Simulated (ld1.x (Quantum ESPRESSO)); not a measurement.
# Tm PAW: all-electron and pseudo phase curves

```json
{
 "Element": "thulium",
 "Generator": "ld1.x (Quantum ESPRESSO) 7.5",
 "Type": "PAW",
 "Functional": "Wu–Cohen",
 "Relativity": "scalar-relativistic",
 "Frozen core": "[Kr] 4d10",
 "Valence charge": "23",
 "Reference configuration": "4f13 5s2 5p6 5d0 6s1.75 6p0 (charge +0.25)",
 "Partial waves": "5s (bound): rcut 1.60, rcutus 2.34 bohr; 6s (bound): rcut 1.60, rcutus 2.34 bohr; 5p (bound): rcut 2.35, rcutus 2.85 bohr; 6p (bound, empty): rcut 2.35, rcutus 2.85 bohr; 5d (bound, empty): rcut 2.95, rcutus 3.35 bohr; 5d channel at 2.1 Ry: rcut 2.95, rcutus 3.35 bohr; 4f (bound): rcut 0.95, rcutus 1.10 bohr; 4f channel at 0.3 Ry: rcut 0.95, rcutus 1.10 bohr",
 "Local potential": "all-electron potential smoothed inside 3.05 bohr (lloc = -1)",
 "Core correction": "a·sin(br)/r model core, default radius (core density twice the valence density)",
 "Augmentation charge": "PSQ, inside the norm-conserving radii"
}
```

The phase is arctan(r·u′/u) with u = r·R(r), unwrapped; energies in Ry, scanned from -6 to 5 Ry. A pole is an energy at which the radial function vanishes at the test radius. The pseudo phase is shifted by a multiple of π to meet the all-electron one at the reference energy, and phase errors are pseudo minus all-electron; the curves can meet again beyond the range given. Levels narrower than the energy grid can be missing from the lists of poles.

```csv
channel,radius (bohr),reference energy (Ry),"poles, all-electron","poles, pseudo",unbroken range about the reference energy with phases within 0.05 rad,phase error 1 Ry above the reference energy (rad)
s,3.66,-0.38,"-4.03, 0.60","-4.03, 0.60, 4.83",below 2.3,-0.000
p,3.66,-0.15,"-2.08, 1.50","-2.08, 1.45",below 2.5,-0.004
d,3.66,-0.16,"0.19, 3.22","0.22, 3.34, 4.57",below 0.8,+0.054
f,3.66,-0.34,"-0.33, 2.21","-0.33, 2.24",below 3.2,+0.000
```

Phases in the d channel:

```json
{"E (Ry)": "-6.00", "all-electron": "1.458", "pseudo": "1.461"}
{"E (Ry)": "-5.48", "all-electron": "1.452", "pseudo": "1.456"}
{"E (Ry)": "-4.96", "all-electron": "1.446", "pseudo": "1.450"}
{"E (Ry)": "-4.44", "all-electron": "1.439", "pseudo": "1.444"}
{"E (Ry)": "-3.92", "all-electron": "1.430", "pseudo": "1.435"}
{"E (Ry)": "-3.40", "all-electron": "1.419", "pseudo": "1.425"}
{"E (Ry)": "-2.88", "all-electron": "1.405", "pseudo": "1.413"}
{"E (Ry)": "-2.36", "all-electron": "1.387", "pseudo": "1.395"}
{"E (Ry)": "-1.84", "all-electron": "1.360", "pseudo": "1.370"}
{"E (Ry)": "-1.32", "all-electron": "1.315", "pseudo": "1.327"}
{"E (Ry)": "-0.80", "all-electron": "1.212", "pseudo": "1.229"}
{"E (Ry)": "-0.28", "all-electron": "0.419", "pseudo": "0.436"}
{"E (Ry)": "0.24", "all-electron": "-1.608", "pseudo": "-1.587"}
{"E (Ry)": "0.76", "all-electron": "-1.871", "pseudo": "-1.824"}
{"E (Ry)": "1.28", "all-electron": "-2.575", "pseudo": "-2.412"}
{"E (Ry)": "1.80", "all-electron": "-4.255", "pseudo": "-4.244"}
{"E (Ry)": "2.32", "all-electron": "-4.560", "pseudo": "-4.558"}
{"E (Ry)": "2.84", "all-electron": "-4.665", "pseudo": "-4.656"}
{"E (Ry)": "3.36", "all-electron": "-4.728", "pseudo": "-4.715"}
{"E (Ry)": "3.88", "all-electron": "-4.784", "pseudo": "-4.813"}
{"E (Ry)": "4.40", "all-electron": "-4.856", "pseudo": "-7.828"}
{"E (Ry)": "4.92", "all-electron": "-5.007", "pseudo": "-7.883"}
```

The run behind this took 2.5 s of wall time on one thread (processor not recorded).
